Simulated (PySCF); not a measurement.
B(Cl)2(Me)(OH2) (CH₅BCl₂O), SMILES CB(Cl)Cl.O (of its parts, which are bonded in the computed structure), neutral, multiplicity 1. Atoms are numbered in the order given.

```xyz
10

B     -0.0857     0.3214     0.0000
Cl    -0.2414    -0.6874     1.5444
Cl    -0.2414    -0.6874    -1.5444
C     -0.8179     1.7163     0.0000
H     -0.5674     2.3090    -0.8946
H     -0.5674     2.3090     0.8946
H     -1.9089     1.5615     0.0000
O      1.5934     0.6252     0.0000
H      1.9204     0.1429    -0.7832
H      1.9204     0.1429     0.7832
```

Geometry optimised at B3LYP-D3(BJ)/def2-SVP. The structure was generated by enumeration; whether it is a known compound was not checked.

The numbers are results of PySCF with r2SCAN/def2-TZVP, not measurements.

Atomic charges (e):

```
atom  Löwdin  Mulliken    IAO
----  ------  --------  -----
B1       ___      0.14   0.22
Cl2      ___     -0.24  -0.21
Cl3      ___     -0.24  -0.21
C4       ___     -0.37  -0.59
H5      0.14      0.11   0.15
H6      0.14      0.11   0.15
H7      0.15      0.12   0.17
O8      0.15     -0.36  -0.49
H9      0.21      0.36   0.40
H10     0.21      0.36   0.40
```

Q: What belongs in the gaps? (An estimate is asked for; the answer gives what the named calculation found.)

A: 
- B1, Löwdin: -1.51
- Cl2, Löwdin: 0.40
- Cl3, Löwdin: 0.40
- C4, Löwdin: -0.30

Q: Give the Mayer and Wiberg (Löwdin basis) orders of the bonds. (The exact figures need the calculation; the answer reports its results.)

A: 
| bond | Mayer | Wiberg |
|---|---|---|
| B1–Cl2 | 1.15 | 1.86 |
| B1–Cl3 | 1.15 | 1.86 |
| B1–C4 | 1.03 | 1.37 |
| C4–H5 | 0.95 | 0.86 |
| C4–H6 | 0.95 | 0.86 |
| C4–H7 | 0.95 | 0.85 |
| B1–O8 | 0.60 | 0.98 |
| O8–H9 | 0.83 | 0.96 |
| O8–H10 | 0.83 | 0.96 |
